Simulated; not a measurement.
Values are calculated unless marked as measured or tabulated.
All-electron atom: Cd2+ in [Kr] 4d10 (the NIST ground configuration).

Level of theory: non-relativistic Kohn-Sham, r2SCAN, spin-polarised, spherical densities, point nucleus; meta-GGA in the generalised Kohn-Sham scheme; relativity is left out, which matters for an element this heavy (a radial shooting solver on a logarithmic mesh with Libxc functionals).

Energy parts (Ry):
| part | energy |
|---|---|
| total | -10933.31263 |
| kinetic | 10928.92280 |
| electron-nucleus | -25966.08222 |
| Hartree | 4405.63499 |
| exchange-correlation | -301.78820 |

Orbitals (lengths in bohr, moments of r in powers of bohr; r(90%) holds 90 % of the orbital's charge):
orbital,occ.,eigenvalue (Ry),<r^2>,r(90%),<r^4>
1s,2,-1890.062,0.001346,0.0564,4.587e-06
2s,2,-276.8113,0.02215,0.211,0.0008356
2p,6,-257.9088,0.01674,0.190,0.0005512
3s,2,-52.87302,0.1566,0.544,0.03741
3p,6,-45.15630,0.1521,0.543,0.03704
3d,10,-30.94265,0.1330,0.527,0.03289
4s,2,-8.76751,0.9427,1.32,1.334
4p,6,-6.28540,1.089,1.44,1.861
4d,10,-2.29214,1.823,1.94,6.283

The highest occupied level is 4d at -31.186 eV. The density falls to 0.001 e/bohr^3 at r = 3.19 bohr. Virial ratio -V/T = 2.00040. Summed over all electrons, <r^2> = 29.36 bohr^2, which gives a Langevin (diamagnetic) susceptibility term of -23.2 x 10^-6 cm^3/mol. The electron density at the nucleus is 7.764e+04 e/bohr^3.

The run behind this took 0.18 s of wall time on one thread (processor not recorded).
